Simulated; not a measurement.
Input:

Input:
```yaml
crystal:
  periodic: [false, false, false]
  atoms:
    - {symbol: F, position_ang: [-1.17643994, -0.00568529, -0.08249748]}
    - {symbol: B, position_ang: [0.14184000, 0.35971988, 0.20792032]}
    - {symbol: O, position_ang: [1.23484493, -0.21842897, -0.03714054]}
basis:
  gaussian:
    orbitals: def2-TZVPD
hamiltonian:
  xc: {name: wB97X}
total_charge: -1
magnetization: {spin_polarized: true, initial_magnetization: 1}
```

Problem. Which total energy does the run end on?

Solution. -200.03494 Eh (wB97X/def2-TZVPD). The basis has 117 functions.
